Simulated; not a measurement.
Two isomers of C2H8BFSi: A = `CB(C)[SiH2]F`, B = `CC([SiH3])BF`.

Calculated with an electronic-structure code (gas phase, PBE0-D4/def2-TZVP geometries, no zero-point term in ΔE). CBS: MP2 limit from def2 TZ/QZ plus the TZ coupled-cluster correction, frozen cores. Functionals use def2-TZVPP. B3LYP here is the variant with VWN-RPA as its local correlation; programs differ in this. One conformer a species, not always the lowest.

Task: Which isomer does CCSD(T)/CBS put lower? Give the gap. (Best estimate.)

Result: The calculation gave: A, by 3.2 kcal/mol.

Task: Give E(B) − E(A) in kcal/mol with B3LYP-D4, CCSD(T)/def2-SVP, HF/def2-TZVPP, ωB97M-V, PBE0-D4, BLYP-D4, CCSD(T)/def2-TZVPP. (Estimate.)

Result: Computed: B3LYP-D4 3.7, CCSD(T)/def2-SVP -5.0, HF/def2-TZVPP 3.0, ωB97M-V 2.2, PBE0-D4 3.5, BLYP-D4 3.8, CCSD(T)/def2-TZVPP 1.8. The order is the other way round with CCSD(T)/def2-SVP.

Task: Does the order hold for the free energy at 298.15 K (harmonic terms from PBE0-D4)? (Estimate.)

Result: Computed: Yes: G(B) − G(A) = +3.5 kcal/mol, for one conformer each. Modes under 60 cm⁻¹, often nearly free rotors, make the harmonic entropy too high.

Largest T1 diagnostic: 0.012.

In def2-TZVPP, CCSD(T) changes the Hartree–Fock value by −1.3 kcal/mol (the triples alone add −0.5 kcal/mol) and MP2 changes it by −1.9 kcal/mol. Leaving LDA and LC-ωPBE aside and taking each functional with its dispersion term where it has one, the values, not all of them listed here, spread over 3.4 kcal/mol, from ωB97M-V to B97M-V. LDA lies −2.1 kcal/mol from PBE without D4.

Wall-clock times of runs on species here (13 atoms): BLYP-D4/def2-TZVPP single point (2 runs), 1.8 to 2.2 s each; CCSD(T)/def2-SVP single point (2 runs), 3.8 to 4.3 s each; wB97M-V/def2-TZVPP single point (2 runs), 8.5 s each; PBE0-D4/def2-TZVP vibrational analysis (2 runs), 2.1 to 2.5 min each. They ran on 4 threads of Intel Xeon 6975P-C or Intel Xeon Platinum 8488C. The hosts were shared, so the times are rough. The program was a development build.
